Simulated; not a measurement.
Ligand exchange: CHClF2 + BH2I → CHF2I + BH2Cl

Species: CHClF2 (difluorochloromethane) `FC(F)Cl`, singlet; BH2I `BI`, singlet; CHF2I (difluoroiodomethane) `FC(F)I`, singlet; BH2Cl `BCl`, singlet. The partners trade Cl for I: C–Cl and B–I bonds give way to C–I and B–Cl.

Shapes, held fixed at every level: PBE0-D4/def2-TZVP. Programs: an electronic-structure code. The zero-point and thermal change to 298 K, harmonic and unscaled (PBE0-D4/def2-TZVP), is +0.2 kJ/mol.

```
              level                    kind  ΔH(298 K) (kJ/mol)  less CCSD(T)/def2-TZVPP
   SPW92/def2-TZVPP                     LDA               -18.2                     -1.1
  PBE-D4/def2-TZVPP                     GGA               -21.9                     -4.8
BHLYP-D4/def2-TZVPP           global hybrid               -20.6                     -3.5
 wB97X-V/def2-TZVPP  range-separated hybrid               -19.1                     -2.0
  B2PLYP/def2-TZVPP           double hybrid               -21.2                     -4.1
      CCSD/def2-SVP   coupled cluster or CI               -15.1                     +2.0
 CCSD(T)/def2-TZVPP   coupled cluster or CI               -17.1                      0.0
```

The highest level, CCSD(T)/def2-TZVPP, gives ΔH(298 K) = -17.1 kJ/mol; the levels span -21.9 to -15.1. The column of differences is taken from that level and isn't an error. No measured value is set beside it here. For atoms past krypton def2 sets carry core potentials with scalar relativity. Outer-core shells of I are correlated, in sets that cover them unevenly.

Time and hardware: 32 timed runs behind this (inputs of 4 to 5 atoms) needed 0.25 to 48 s of wall time each (median 1.6 s), on 2 to 4 threads of Arm Neoverse V1 (where recorded). Of these: CCSD(T)/def2-SVP single point (4 runs), 0.25 to 2.9 s each; PBE0-D4/def2-TZVP vibrational analysis (4 runs), 3.1 to 48 s each. This isn't a like-for-like benchmark. Some hosts were shared, so the times are rough. The program was a development build.
